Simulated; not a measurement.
Ionisation ladder of astatine, from At XLV to At LXVI. Each ion is in the ground configuration listed by NIST, and IE = E(next ion) - E(this ion). All-electron calculation, non-relativistic Kohn-Sham, LDA (Slater exchange, Perdew-Wang correlation), spin-unpolarised, spherical densities, point nucleus; relativity is left out, which matters for an element this heavy. Program: a radial shooting solver on a logarithmic mesh with Libxc functionals.

species        configuration  E (hartree)  IE, Delta-SCF (eV)  -e(HOMO) (eV)  HOMO  <r> HOMO (bohr)  IE, NIST (eV)       kind  error (eV)
At XLV              [Kr] 4d5  -19985.9514              2280.5         2247.8    4d            0.351           2266     theory       +14.5
At XLVI             [Kr] 4d4  -19902.1454              2346.3         2313.3    4d            0.348           2373     theory       -26.7
At XLVII            [Kr] 4d3  -19815.9219              2412.6         2379.3    4d            0.346           2439     theory       -26.4
At XLVIII           [Kr] 4d2  -19727.2611              2479.4         2445.9    4d            0.344           2510     theory       -30.6
At XLIX             [Kr] 4d1  -19636.1438              2546.8         2513.0    4d            0.342           2576     theory       -29.2
At L                    [Kr]  -19542.5510              2799.0         2766.4    4p            0.354           2841     theory       -42.0
At LI      [Ar] 3d10 4s2 4p5  -19439.6888              2864.4         2831.7    4p            0.353           2905     theory       -40.6
At LII     [Ar] 3d10 4s2 4p4  -19334.4229              2930.1         2897.2    4p            0.351           2977     theory       -46.9
At LIII    [Ar] 3d10 4s2 4p3  -19226.7438              2996.0         2963.0    4p            0.349           3042     theory       -46.0
At LIV     [Ar] 3d10 4s2 4p2  -19116.6446              3061.9         3028.9    4p            0.348           3312     theory      -250.1
At LV      [Ar] 3d10 4s2 4p1  -19004.1214              3127.8         3094.9    4p            0.346           3388     theory      -260.2
At LVI         [Ar] 3d10 4s2  -18889.1759              3294.7         3262.8    4s            0.350           3573     theory      -278.3
At LVII        [Ar] 3d10 4s1  -18768.0962              3357.2         3326.5    4s            0.349           3649  semi-emp.      -291.8
At LVIII           [Ar] 3d10  -18644.7200              6001.1         5924.7    3d            0.150           5976     theory       +25.1
At LIX              [Ar] 3d9  -18424.1843              6154.7         6077.7    3d            0.149           6122     theory       +32.7
At LX               [Ar] 3d8  -18198.0030              6309.7         6232.0    3d            0.148           6279     theory       +30.7
At LXI              [Ar] 3d7  -17966.1248              6466.1         6387.7    3d            0.147           6445     theory       +21.1
At LXII             [Ar] 3d6  -17728.4991              6623.9         6544.8    3d            0.146           6604     theory       +19.9
At LXIII            [Ar] 3d5  -17485.0761              6783.0         6703.2    3d            0.145           6759     theory       +24.0
At LXIV             [Ar] 3d4  -17235.8068              6943.3         6862.9    3d            0.144           7068     theory      -124.7
At LXV              [Ar] 3d3  -16980.6434              7105.0         7024.0    3d            0.144           7230     theory      -125.0
At LXVI             [Ar] 3d2  -16719.5394              7267.9         7186.2    3d            0.143           7410     theory      -142.1

Reference values: NIST Atomic Spectra Database (exp. = measured, semi-emp. = semi-empirical, theory = theoretical value adopted there). The ionisation energy per charge of the ion left behind rises most, in proportion, at At LVIII ([Ar] 3d10), from 58.899 to 103.47 eV. Relativity is left out here, which matters for elements this heavy. Spin polarisation and multiplet splitting are left out, so open shells lie too high by an amount that depends on their filling.

Beside tabulated values, note that spin-unpolarised runs miss the spin-polarisation part of the exchange energy of open shells.

Timing: 23 timed runs behind this needed 0.06 to 0.1 s of wall time each (median 0.07 s), on one thread (processor not recorded).
